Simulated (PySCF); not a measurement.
**[C8H12]-: g tensor and hyperfine couplings**

Species: C8H12 (charge -1 and doublet state).
Geometry (GFN2-xTB, Å), atoms numbered from 1 in this order:
```xyz
20
C8H12 angstrom
C      1.5265   -1.2672   -0.8814
C      1.1257    0.1439   -0.3998
C      1.9367    0.4691    0.8717
C     -0.3425    0.2875   -0.1980
C     -1.2008    1.1450   -0.8918
C     -2.5097    0.9845   -0.4279
C     -2.5336    0.0229    0.5730
C     -1.1485   -0.4997    0.7980
H      1.2581   -2.0035   -0.1267
H      2.6017   -1.3396   -1.0677
H      0.9951   -1.5113   -1.7992
H      1.4305    0.8586   -1.1791
H      3.0130    0.4096    0.6880
H      1.6956    1.4726    1.2168
H      1.6826   -0.2337    1.6627
H     -0.8886    1.8309   -1.6720
H     -3.3751    1.5287   -0.7929
H     -3.3964   -0.3234    1.1272
H     -1.0746   -1.6080    0.6418
H     -0.8008   -0.3560    1.8543
```

The hyperfine couplings belong to this conformer and change with its torsions.

The species is `CC(C)[C-]1[CH]C=CC1` [radical] (charge -1).

Computed with PySCF, UKS B3LYP, pcH-1 on C H, non-relativistic, mean-field spin-orbit, GIAO. Whether the extra electron is bound in the gas phase wasn't checked; a finite basis holds it in any case. A GFN2-xTB geometry isn't a minimum of the functional, and hyperfine couplings can be far from their values at a DFT geometry, by a factor of two or more for some ions and for spin on atoms past the first row. No stability test was run, so a lower SCF solution isn't excluded.

```
g1, g2, g3                      : 2.00224, 2.00257, 2.00320
g_iso                           : 2.00267
Form of g                       : rhombic: the two nearest values differ by 34 % of g3 − g1
⟨S²⟩                            : 0.7599 (exact 0.7500)
α and β electrons               : 31, 30
HOMO–LUMO gap, α and β orbitals : 1.89, 4.31 eV
```

Hyperfine couplings atom by atom, in G; T1 to T3 are the principal values of the dipolar part; ρ(0) is the spin density at the nucleus (MHz turned into gauss with g_iso; 10 G = 1 mT):

```tsv
atom	isotope	a_iso	T1	T2	T3	Mulliken spin population	ρ(0) (bohr⁻³)
C1	13C	7.4	-0.7	-0.5	1.2	0.02	0.0184
C2	13C	-5.5	-0.3	-0.1	0.4	-0.02	-0.0136
C3	13C	7.2	-0.7	-0.4	1.1	0.02	0.0180
C4	13C	12.5	-12.1	-11.7	23.8	0.38	0.0311
C5	13C	-2.3	-3.4	-3.0	6.3	0.09	-0.0058
C6	13C	-3.3	-2.6	-2.2	4.8	0.05	-0.0081
C7	13C	12.0	-11.9	-11.3	23.2	0.41	0.0299
C8	13C	-14.2	-0.9	0.3	0.5	-0.09	-0.0354
H9	1H	-0.5	-0.8	-0.1	1.0	0.00	-0.0003
H10	1H	0.9	-0.6	-0.4	1.0	0.01	0.0006
H11	1H	-0.3	-0.8	-0.3	1.2	0.00	-0.0002
H12	1H	0.5	-1.0	-0.8	1.7	0.00	0.0003
H13	1H	0.8	-0.6	-0.4	0.9	0.00	0.0005
H14	1H	-0.3	-0.9	-0.3	1.2	0.00	-0.0002
H15	1H	-0.5	-0.8	-0.2	1.0	0.00	-0.0003
H16	1H	-3.1	-2.1	-0.6	2.7	-0.01	-0.0020
H17	1H	-2.5	-1.8	-0.6	2.4	-0.01	-0.0016
H18	1H	-9.4	-5.9	0.0	5.9	-0.02	-0.0059
H19	1H	55.2	-1.0	0.1	0.9	0.09	0.0346
H20	1H	55.2	-1.0	0.1	0.9	0.08	0.0346
```

The largest Mulliken spin populations are on C7 (+0.41), C4 (+0.38), C5 (+0.09) and C8 (-0.09). The positive populations add up to 1.15 and the negative ones to -0.15, together 2S = 1.

The SMILES `CC(C)[C-]1[CH]C=CC1` draws the unpaired electron on C5, whose computed spin population is only +0.09.

Under fast tumbling the dipolar parts average out, and these isotropic splittings remain: 2 × 1H (H19/H20, I = 1/2, 3 lines) with 5.52 mT, 1 × 1H (H18, I = 1/2, 2 lines) with 0.94 mT, 1 × 1H (H16, I = 1/2, 2 lines) with 0.31 mT, 1 × 1H (H17, I = 1/2, 2 lines) with 0.25 mT and 1 × 1H (H12, I = 1/2, 2 lines) with 0.05 mT.

Class means assume fast exchange of nuclei equivalent by connectivity; if that motion is slow, each nucleus keeps its own coupling.

The 13C coupling of C8 (-39.8 MHz) shows only in satellite lines or after enrichment, since that isotope makes up about 1.07 % of natural carbon.

Run time: the PySCF run behind this (20 atoms in its input) needed 87 s (wall time) on one thread of Arm Neoverse V2, with a peak memory of 0.99 GiB. The host was shared with other jobs, which can slow a run.
